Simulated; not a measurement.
Trial structure: SiGeH4, start arrangement: three ligands on one centre, atom Si1.

```xyz
6

Si    -0.2190     0.0000    -0.6530
Ge    -0.2190     0.0000     1.6570
H      1.1154     0.0000    -1.1387
H     -0.8861     1.1556    -1.1387
H     -0.8861    -1.1556    -1.1387
H      1.0948     0.0000     2.4120
```
Charge 0, spin multiplicity 1.

### Question
Does this structure survive relaxation with PBE/def2-TZVP, restricted, and what comes out?

### Answer
After 7 energy evaluations the energy has fallen by 18.2 kcal/mol and the network of the start is kept, and the end is three-dimensional, 5 bonds (1 Ge with 2 neighbours, 1 Si with 4 neighbours). The end point (Cs): first-order saddle, 155i cm⁻¹. The lowest imaginary mode moves mainly H6, H4, H5. The symmetry of the start probably held the run here.
Followed downhill from there, the structure relaxes by a further 0.54 kcal/mol and now the bonds are those of the previous point: three-dimensional, 5 bonds (1 Ge with 2 neighbours, 1 Si with 4 neighbours) (now against before: another conformation, H–Ge–Si–H torsions 42/74/169° against 0/123°). The end point (C1): minimum.

Final geometry:
```xyz
6

Si    -0.1620    -0.1055    -0.5623
Ge    -0.3374    -0.3021     1.8854
H      1.2231    -0.2187    -1.1276
H     -0.6403     1.2991    -0.8314
H     -1.0563    -1.0267    -1.3358
H      0.9730     0.6306     1.9716
```

Bonds are judged by distance (1.2 times the sum of covalent radii, 1.32 for bridging hydrogen, 1.5 where pieces are held stiffly; atoms across a flat four-ring of two O, N, S or halogen bridges, and doubly bridged s-block atoms, are not joined).
